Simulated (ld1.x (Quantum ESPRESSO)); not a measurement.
**Building the PAW potential for lanthanum (PBEsol, fully relativistic).**

- Element: lanthanum
- Generator: ld1.x (Quantum ESPRESSO) 7.5
- Type: PAW
- Functional: PBEsol
- Relativity: fully relativistic
- Frozen core: [Kr] 4d10 5s2
- Valence charge: 9
- Reference configuration: 4f0 5p6 5d1 6s2 6p0
- Partial waves: 6s (bound): rcut 3.30, rcutus 4.10 bohr; 6s channel at 3.75 Ry: rcut 3.30, rcutus 4.10 bohr; 5p (bound): rcut 2.60, rcutus 3.60 bohr; 6p (bound, empty): rcut 2.60, rcutus 3.60 bohr; 5d (bound): rcut 2.70, rcutus 3.60 bohr; 5d channel at 4.4 Ry: rcut 2.70, rcutus 3.60 bohr; 4f (bound, empty): rcut 0.95, rcutus 1.20 bohr; 4f channel at 1 Ry: rcut 0.95, rcutus 1.20 bohr
- Local potential: all-electron potential smoothed inside 3.85 bohr (lloc = -1)
- Core correction: a·sin(br)/r model core, default radius (ld1.x builds one for every PAW set, though the input has nlcc=.false.)
- Augmentation charge: PSQ, inside the norm-conserving radii

Open shells are filled in proportion to 2j + 1 (rel_dist='average').

All-electron outer shells of the reference configuration (PBEsol, scalar-relativistic, ld1.x):

```tsv
shell	level (eV)	outermost node (bohr)	outermost maximum (bohr)
4d	-103.77	0.32	0.68
5s	-38.95	0.77	1.41
5p	-22.40	0.83	1.58
4f	-4.39	–	0.75
6s	-3.70	1.86	3.79
5d	-3.10	0.95	2.21
6p	-1.34	2.21	4.93
```

Task: Is a potential produced?

Result: No. ld1.x (Quantum ESPRESSO) 7.5 stopped with "find_q: problem finding q": no Bessel wave vectors were found for the pseudised augmentation function at its matching radius.

The run behind this lasted 0.2 s of wall time on one thread (processor not recorded).
